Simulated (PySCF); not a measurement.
**Dipole moment and polarisability of Ag(CO)Br**

Species: Ag(CO)Br, CAgBrO (singlet state).
Geometry (PBE0-D3(BJ)/def2-SVP, Å), atoms numbered from 1 in this order:
```
atom  x, y, z in Å
Ag1    0.0246   -0.0340   -0.6907
C2    -0.0649    0.0872    1.3184
O3    -0.1058    0.1481    2.4426
Br4    0.1461   -0.2013   -3.0703
```

Level: CAM-B3LYP/def2-SVPD (PySCF), static field, nuclei fixed, core orbitals frozen in the response. The polarisability tensor in these axes (au):

```
x   49.10 -0.16 -2.39
y   -0.16 49.21  3.31
z   -2.39  3.31 99.74
```

Question: Give the principal values, the mean and the anisotropy Δα = √{½[(α1 − α2)² + (α2 − α3)² + (α1 − α3)²]}.

Answer: Principal values 48.99, 48.99 and 100.07 au; mean 66.02 au = 9.78 Å³ = 10.88 × 10⁻⁴⁰ C²·m²/J; Δα = 51.08 au (77 % of the mean).

Question: What is the dipole moment, and where does it point?

Answer: (-0.31, 0.42, 6.08) D, 6.10 D in size, pointing from the negative to the positive side. Measured along this direction, the outermost atoms are Br4 at the negative end and O3 at the positive end.

Question: How large is μ²/3kT at 350 K beside α?

Answer: In Gaussian units μ²/3kT = 256.93 Å³ against 9.78 Å³, a ratio of 26.26; the Debye molar polarisation (4π/3)N_A(α + μ²/3kT) is 672.8 cm³/mol, leaving out the vibrational part.

Question: Rayleigh depolarisation ratio (linearly polarised light, static tensor)?

Answer: ρ = 3Δα²/(45ᾱ² + 4Δα²) = 7827.5/(196112 + 10436.7) = 0.0379.

Question: Find the Langevin capture rate constant for NO+ (29.998 u) meeting this molecule (213.818 u), k = 2.342 × 10⁻⁹ cm³/s × √(α in Å³ / reduced mass in u).

Answer: The reduced mass is 26.31 u, so k = 1.43 × 10⁻⁹ cm³/s. The formula leaves out the permanent dipole, which adds to the capture rate.

Geometry: PBE0-D3(BJ)/def2-SVP; no solvent, vibrations or thermal averaging. Atoms past krypton carry effective core potentials; spin–orbit coupling is left out. The calculation is non-relativistic apart from the core potentials, for bromine too.

These values come from a run that also computed excited states and ΔSCF ions. Hardware: one thread, x86-64 server, shared host. Cost: 48 s of wall time.
